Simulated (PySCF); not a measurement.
Geometry (Å), atoms numbered from 1 in this order:
```xyz
17

In    0.028    0.013   -2.790
As   -0.011   -0.006    0.003
C     0.711    1.575    0.871
C    -1.742   -0.169    0.871
C     0.994   -1.421    0.877
H     0.660    1.484    1.966
H     0.137    2.454    0.546
H     1.756    1.708    0.560
H    -2.379    0.672    0.562
H    -2.219   -1.104    0.547
H    -1.635   -0.168    1.966
H     0.600   -2.394    0.552
H     2.047   -1.353    0.569
H     0.921   -1.339    1.971
H     1.764   -0.012   -2.961
H    -0.806    1.529   -3.010
H    -0.854   -1.469   -3.041
```

Geometry: PBE0-D3(BJ)/def2-SVP; GIAO absolute shieldings from PySCF 2.14, gas phase, scalar relativity only through the core potential, averaged over equivalent atoms.

At KT2/pcSseg-1 (def2-TZVP on In) (202 basis functions, 48 s wall time on 1 thread of an Arm Neoverse V1, shared host):
```csv
atoms,σ (ppm)
As2,1381.1
C3/C4/C5,168.9
H15/H16/H17,26.52
H6/H7/H8/H9/H10/H11/H12/H13/H14,30.05
```

Question: Predict the values at PBE0/pcSseg-1 (def2-TZVP on In) on the same geometry.

Answer: 
```csv
atoms,σ at PBE0/pcSseg-1 (def2-TZVP on In),change
As2,1400.7,+19.6
C3/C4/C5,171.6,+2.7
H15/H16/H17,26.78,+0.26
H6/H7/H8/H9/H10/H11/H12/H13/H14,30.18,+0.13
```

The largest change is at As2 (arsenic bonded to 3 C, In). Cost: 202 basis functions, 39 s wall time on 1 thread of an Arm Neoverse V1, shared host.

In is described by an effective core potential, so it has no shielding of its own here; spin–orbit effects on the atoms bonded to it, which can be large, are absent, and the values of these neighbours are rough. Relativistic effects, spin–orbit coupling among them, are left out; they matter for As and for the light atoms bonded to it.
